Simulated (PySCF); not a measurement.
# How the electrostatic solvation energy scales with the dielectric constant

System: HF₃SeSi, singlet, at a GFN2-xTB geometry. Level: PBE/6-31G (PySCF). Sums are taken with unrounded values, so a last digit can differ.

IEF-PCM at a fixed geometry gives E(solvent) - E(gas) = -5.54 kcal/mol in 2-propanol (ε = 19.264). Other solvents: dichloromethane (ε = 8.93), toluene (ε = 2.3741).

**Question.** Estimate the other solvents by scaling with f(ε) = (ε - 1)/(2ε + 1) (Onsager, for a dipole).

**Answer.** f = 0.4621 for 2-propanol; each estimate is -5.54 × f(ε)/0.4621.
| solvent | f(ε) | estimate (kcal/mol) | IEF-PCM run (kcal/mol) |
|---|---|---|---|
| dichloromethane | 0.4205 | -5.04 | -4.98 |
| toluene | 0.2390 | -2.87 | -2.71 |
The scaling leaves out higher multipoles, the cavity's shape and the solute's polarisation. Cavity and dispersion terms are in neither column.
